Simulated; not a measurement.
A geometry optimisation was started from the structure below. H8O2Si3 (intended: SMILES O[SiH2][SiH2][SiH2]O), positions of Si3 and O5 exchanged.

```xyz
13

O     -2.9384     0.5273     1.0461
Si    -1.5856     0.7201     0.0081
Si     2.3316     1.1639    -0.6577
Si     1.7648    -0.4521    -0.7701
O      0.0148    -0.7237     0.5892
H     -3.2783    -0.3814     0.8476
H     -1.0668     2.0907     0.1263
H     -1.9891     0.4671    -1.3832
H     -0.4947    -2.0976     0.4698
H      0.4270    -0.4656     1.9767
H      1.3501    -0.7289    -2.1532
H      2.8372    -1.3803    -0.3820
H      2.6274     1.2604     0.2824
```
Charge 0, spin multiplicity 1.

### Question
What does the optimisation end at, by PBE0/def2-TZVP, restricted?

### Answer
After 44 energy evaluations the energy has fallen by 16.57 eV and it ends as a complex of H6OSi3 + H2O (closest contact O5···H6 1.8 Å), SMILES O.O[SiH2][SiH]=[SiH2]. Against the start: Newly counted as bonds: Si2–Si3 (4.00 → 2.34 Å), O5–H9 (1.47 → 0.96 Å), O5–H10 (1.47 → 0.97 Å). The end point (C1): minimum of the loosely bound pieces.

Final geometry:
```xyz
13

O     -2.0430     0.8137     0.8187
Si    -1.1493     1.4600    -0.3869
Si     1.1237     0.9451    -0.1628
Si     1.9336    -0.7342    -1.2328
O     -0.9128    -1.6750     1.3263
H     -1.8067    -0.0989     1.0708
H     -1.3408     2.9301    -0.3479
H     -1.5101     0.9513    -1.7399
H     -0.6950    -1.9338     2.2254
H     -0.0657    -1.4966     0.8895
H      1.2381    -1.2965    -2.4130
H      3.3146    -1.2461    -1.0669
H      1.9134     1.3809     1.0195
```

Another start of this set ends 2.25 eV lower at this level (the intended structure, SMILES O[SiH2][SiH2][SiH2]O; C1). Distances between the pieces and their soft modes are only loosely converged. Bonds are judged by distance (1.2 times the sum of covalent radii, 1.32 for bridging hydrogen, 1.5 where pieces are held stiffly; atoms across a flat four-ring of two O, N, S or halogen bridges, and doubly bridged s-block atoms, are not joined).
